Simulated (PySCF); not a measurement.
Electron correlation in Po (polonium, neutral)

[Xe] 4f14 5d10 6s2 6p4, high-spin 3P determinant. Calculation: PySCF 2.14, in x2c-TZVPPall with one added diffuse shell each of s, p, d, f type (12s8p7d4f, 99 functions); scalar relativity by spin-free X2C-1e. Frozen: [Xe] 4f14 5d10; 6 electrons correlated.

```tsv
level	correlation energy (mhartree)
CCSD	-88.33
(T)	-2.59
CCSD(T)	-90.92
```

Diagnostics: T1 = 0.0073, D1 = 0.0186, largest double amplitude 0.036.

Is a single reference adequate?

Yes, within this model without spin-orbit coupling: T1 lies below 0.03 and no double amplitude reaches 0.07.

Spin-orbit coupling is strong in this species, so the high-spin LS determinant is a model state.
